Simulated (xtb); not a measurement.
xtb input (GFN1-xTB):

```bash
xtb mol.xyz --gfn 1 --sp --chrg 0 --uhf 0
```
mol.xyz:
```
10

F     -0.33331621     1.41870965     0.76257341
C     -0.15388343     0.38035234    -0.09532345
F     -0.56553872     0.80298230    -1.31937120
C      1.22207737    -0.28113622    -0.05316694
O      0.61602590    -1.52262589     0.38159868
C     -0.71919998    -0.96182148     0.36467551
H      1.71110999    -0.37338828    -1.02393345
H      1.90247041     0.13399508     0.69167015
H     -1.17734831    -0.94590585     1.35457337
H     -1.36870873    -1.45328921    -0.36103024
```

Output:

```
           -------------------------------------------------
          |                Calculation Setup                |
           -------------------------------------------------

           -------------------------------------------------
          |                 G F N 1 - x T B                 |
           -------------------------------------------------

        Reference                      10.1021/acs.jctc.7b00118
      * Hamiltonian:
        H0-scaling (s, p, d)           1.850000    2.250000    2.000000
        zeta-weighting                 0.000000
      * Dispersion:
        s8                             2.400000
        a1                             0.630000
        a2                             5.000000
        s9                             0.000000
      * Repulsion:
        kExp                           1.500000
        rExp                           1.000000
      * Coulomb:
        alpha                          2.000000
        third order                    atomic
        anisotropic                    false
      * Halogen bond correction:
        rad-scale                      1.300000
        damping                        0.440000

          ...................................................
          :                      SETUP                      :
          :.................................................:
          :  # basis functions                  32          :
          :  # atomic orbitals                  32          :
          :  # shells                           20          :
          :  # electrons                        36          :
          :  # halogen bonds                     0          :
          :  max. iterations                   250          :
          :  Hamiltonian                  GFN1-xTB          :
          :  restarted?                      false          :
          :  GBSA solvation                  false          :
          :  PC potential                    false          :
          :  electronic temp.          300.0000000     K    :
          :  accuracy                    1.0000000          :
          :  -> integral cutoff          0.2500000E+02      :
          :  -> integral neglect         0.1000000E-07      :
          :  -> SCF convergence          0.1000000E-05 Eh   :
          :  -> wf. convergence          0.2000000E-04 e    :
          :  Broyden damping             0.4000000          :
          :  net charge                          0          :
          :  unpaired electrons                  0          :
          ...................................................

 iter      E             dE          RMSdq      gap      omega  full diag
   1    -23.4963290 -0.234963E+02  0.734E+00    8.03       0.0  T
   2    -23.5818553 -0.855263E-01  0.434E+00    8.68       1.0  T
   3    -23.5818296  0.257034E-04  0.137E+00    8.77       1.0  T
   4    -23.5833717 -0.154214E-02  0.961E-02    8.80       1.0  T
   5    -23.5834606 -0.888212E-04  0.234E-02    8.78       1.4  T
   6    -23.5834635 -0.295410E-05  0.172E-03    8.77      18.4  T
   7    -23.5834635 -0.282447E-07  0.315E-04    8.77     100.3  T
   8    -23.5834635 -0.994142E-09  0.453E-05    8.77     698.3  T
   9    -23.5834635 -0.747846E-11  0.188E-05    8.77    1683.3  T

   *** convergence criteria satisfied after 9 iterations ***

         #    Occupation            Energy/Eh            Energy/eV
      -------------------------------------------------------------
         1        2.0000           -0.8888203             -24.1860
       ...           ...                  ...                  ...
        12        2.0000           -0.5805978             -15.7989
        13        2.0000           -0.5723411             -15.5742
        14        2.0000           -0.5544012             -15.0860
        15        2.0000           -0.5538972             -15.0723
        16        2.0000           -0.5193806             -14.1331
        17        2.0000           -0.4908028             -13.3554
        18        2.0000           -0.4779887             -13.0067 (HOMO)
        19                         -0.1556647              -4.2359 (LUMO)
        20                         -0.1344462              -3.6585
        21                         -0.1011949              -2.7537
        22                         -0.0938292              -2.5532
        23                         -0.0641899              -1.7467
       ...                                ...                  ...
        32                          0.3157824               8.5929
      -------------------------------------------------------------
                  HL-Gap            0.3223240 Eh            8.7709 eV
             Fermi-level           -0.3168267 Eh           -8.6213 eV

 SCC (total)                   0 d,  0 h,  0 min,  0.006 sec
 SCC setup                      ...        0 min,  0.000 sec (  1.274%)
 Dispersion                     ...        0 min,  0.000 sec (  0.609%)
 classical contributions        ...        0 min,  0.000 sec (  0.245%)
 integral evaluation            ...        0 min,  0.002 sec ( 24.540%)
 iterations                     ...        0 min,  0.001 sec ( 22.800%)
 molecular gradient             ...        0 min,  0.003 sec ( 47.869%)
 printout                       ...        0 min,  0.000 sec (  2.490%)

         :::::::::::::::::::::::::::::::::::::::::::::::::::::
         ::                     SUMMARY                     ::
         :::::::::::::::::::::::::::::::::::::::::::::::::::::
         :: total energy             -23.467939906888 Eh    ::
         :: gradient norm              0.025519318972 Eh/a0 ::
         :: HOMO-LUMO gap              8.770882975922 eV    ::
         ::.................................................::
         :: SCC energy               -23.583463544322 Eh    ::
         :: -> electrostatic           0.083843884547 Eh    ::
         :: repulsion energy           0.118119597100 Eh    ::
         :: dispersion energy         -0.002595959667 Eh    ::
         :: halogen bond corr.         0.000000000000 Eh    ::
         :: add. restraining           0.000000000000 Eh    ::
         :: total charge              -0.000000000000 e     ::
         :::::::::::::::::::::::::::::::::::::::::::::::::::::

           -------------------------------------------------
          |                Property Printout                |
           -------------------------------------------------

    * Orbital Energies and Occupations

         #    Occupation            Energy/Eh            Energy/eV
      -------------------------------------------------------------
         1        2.0000           -0.8888203             -24.1860
       ...           ...                  ...                  ...
         6        2.0000           -0.6540404             -17.7973
         7        2.0000           -0.6415456             -17.4573
         8        2.0000           -0.6399226             -17.4132
         9        2.0000           -0.6222955             -16.9335
        10        2.0000           -0.6034011             -16.4194
        11        2.0000           -0.5848418             -15.9144
        12        2.0000           -0.5805978             -15.7989
        13        2.0000           -0.5723411             -15.5742
        14        2.0000           -0.5544012             -15.0860
        15        2.0000           -0.5538972             -15.0723
        16        2.0000           -0.5193806             -14.1331
        17        2.0000           -0.4908028             -13.3554
        18        2.0000           -0.4779887             -13.0067 (HOMO)
        19                         -0.1556647              -4.2359 (LUMO)
        20                         -0.1344462              -3.6585
Note: The following floating-point exceptions are signalling: IEEE_DENORMAL
normal termination of xtb
        21                         -0.1011949              -2.7537
        22                         -0.0938292              -2.5532
        23                         -0.0641899              -1.7467
        24                         -0.0431806              -1.1750
        25                         -0.0328014              -0.8926
        26                         -0.0068040              -0.1851
        27                          0.0033648               0.0916
        28                          0.2453586               6.6765
        29                          0.2543060               6.9200
       ...                                ...                  ...
        32                          0.3157824               8.5929
      -------------------------------------------------------------
                  HL-Gap            0.3223240 Eh            8.7709 eV
             Fermi-level           -0.3168267 Eh           -8.6213 eV

  Mulliken/CM5 charges         n(s)   n(p)   n(d)
     1F    -0.26634 -0.28920   1.827  5.440  0.000
     2C     0.43397  0.46194   1.050  2.516  0.000
     3F    -0.26634 -0.28920   1.827  5.440  0.000
     4C     0.16751  0.09366   1.012  2.820  0.000
     5O    -0.46462 -0.54731   1.721  4.744  0.000
     6C     0.16751  0.09366   1.012  2.820  0.000
     7H     0.05708  0.11911   0.943  0.000  0.000
     8H     0.05708  0.11911   0.943  0.000  0.000
     9H     0.05708  0.11911   0.943  0.000  0.000
    10H     0.05708  0.11911   0.943  0.000  0.000

Wiberg/Mayer (AO) data.
largest (>0.10) Wiberg bond orders for each atom

 ---------------------------------------------------------------------------
     #   Z sym  total        # sym  WBO       # sym  WBO       # sym  WBO
 ---------------------------------------------------------------------------
     1   9 F    1.033 --     2 C    0.916
     2   6 C    3.789 --     6 C    0.969     4 C    0.969     1 F    0.916
                             3 F    0.916
     3   9 F    1.033 --     2 C    0.916
     4   6 C    3.916 --     7 H    0.973     8 H    0.973     2 C    0.969
                             5 O    0.942
     5   8 O    1.981 --     4 C    0.942     6 C    0.942
     6   6 C    3.916 --     9 H    0.973    10 H    0.973     2 C    0.969
                             5 O    0.942
     7   1 H    1.010 --     4 C    0.973
     8   1 H    1.010 --     4 C    0.973
     9   1 H    1.010 --     6 C    0.973
    10   1 H    1.010 --     6 C    0.973
 ---------------------------------------------------------------------------

Topologies differ in total number of bonds
Writing topology from bond orders to xtbtopo.mol

 dipole moment from electron density (au)
     X       Y       Z
   0.0172  -0.0424   0.0106  total (Debye):    0.119

           -------------------------------------------------
          | TOTAL ENERGY              -23.467939906888 Eh   |
          | GRADIENT NORM               0.025519318972 Eh/α |
          | HOMO-LUMO GAP               8.770882975922 eV   |
           -------------------------------------------------

------------------------------------------------------------------------
------------------------------------------------------------------------
 total:
 SCF:
```
